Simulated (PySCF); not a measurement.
HAlBrCl (SMILES [Cl][AlH][Br]), singlet, at a GFN2-xTB geometry (such geometries of metal compounds can be far from the true shape).

Here is a job for PySCF.
```python
from pyscf import gto, scf, mcscf
import numpy

mol = gto.M(
    atom='''
Al   -0.72842038    0.20227930   -0.61634360
H    -1.80197530   -0.54091901   -1.39091331
Cl   -0.55134916    2.20647000   -0.73036516
Br    0.58983931   -1.13139149    0.62341680
''',
    basis='sto-3g',
    verbose=3,
)

mf = scf.RHF(mol)
mf.kernel()
mc = mcscf.CASCI(mf, 3, 2)
mc.fix_spin_(ss=0.0)
mc.kernel()
occ = numpy.linalg.eigvalsh(mc.fcisolver.make_rdm1(mc.ci, mc.ncas, mc.nelecas))[::-1]
ss = mc.fcisolver.spin_square(mc.ci, mc.ncas, mc.nelecas)[0]
print('natural occupations', occ.round(4), ' <S^2>', round(ss, 4))
```

Q: What does this run give for the SCF-reference Mulliken (on the basis functions themselves) charges in atom order, SCF-reference HOMO energy, natural occupations of the active orbitals, SCF-reference HOMO-LUMO gap, SCF-reference dipole moment, number of basis functions?

A: 
```yaml
SCF-reference Mulliken (on the basis functions themselves) charges in atom order: Al1 1.03, H2 -0.22, Cl3 -0.47, Br4 -0.34
SCF-reference HOMO energy: -8.47 eV
natural_occupations_of_the_active_orbitals: 2.00, 0.00, 0.00
SCF-reference HOMO-LUMO gap: 15.60 eV
SCF-reference dipole moment: 1.90 D
number_of_basis_functions: 37
```
